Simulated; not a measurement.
System: GaP (charge 0, triplet). 
Structure (B3LYP-D3(BJ)/def2-TZVP minimum search):
SMILES: [P]=[Ga]
```xyz
2

Ga     0.0000     0.0000    -0.8088
P      0.0000     0.0000     1.6715
```
Charge 0, spin multiplicity 3.

Basis-set convergence of Hartree-Fock and CCSD(T) correlation energies (hartree) with the program. Correlated levels leave the core frozen; radicals and triplets are spin-unrestricted; no spin-orbit term is included. The frozen core is the preceding noble-gas configuration, with the filled d and f shells of earlier blocks. Non-relativistic.

```tsv
basis	functions	E(HF)	E(corr, CCSD(T))
def2-SVP	50	-2263.60506	-0.14712
def2-TZVPP	90	-2263.97008	-0.18492
def2-QZVPP	159	-2264.01965	-0.19472
```

**Question.** Extrapolate the correlation energy of the two largest sets (X = 3 and 4) as X^-3.

**Answer.** E(corr) = (64·(-0.19472) - 27·(-0.18492))/37 = -0.2019 Eh, an estimate of the basis-set limit. The largest set recovers 96.5 % of it.
